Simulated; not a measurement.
Trial structure: [InCl3]+ (intended: bonds In1–Cl2, In1–Cl3, In1–Cl4), every atom displaced at random, sigma 0.20 A.

```xyz
4

In     0.1559    -0.0091    -0.0046
Cl     1.8955    -0.2974    -0.5951
Cl    -0.8324    -1.0948     2.0054
Cl    -1.2189     1.4013    -1.4057
```
Charge +1, spin multiplicity 2.

Question: What does the optimisation end at, by PBE0/def2-TZVP with def2 ECPs, unrestricted?

Answer: After 12 energy evaluations the energy has fallen by 301.7 kJ/mol and the intended bonds are there. The end point (C2v): minimum.

Final geometry:
```xyz
4

In    -0.1560    -0.1747     0.3367
Cl     1.7839     0.0379    -1.0036
Cl    -1.0039    -1.1187     2.1582
Cl    -0.6239     1.2555    -1.4913
```

At the end point <S²> = 0.76. Spin–orbit coupling is left out, which matters for heavy atoms. Bonds are judged by distance (1.2 times the sum of covalent radii, 1.32 for bridging hydrogen, 1.5 where pieces are held stiffly; atoms across a flat four-ring of two O, N, S or halogen bridges, and doubly bridged s-block atoms, are not joined).
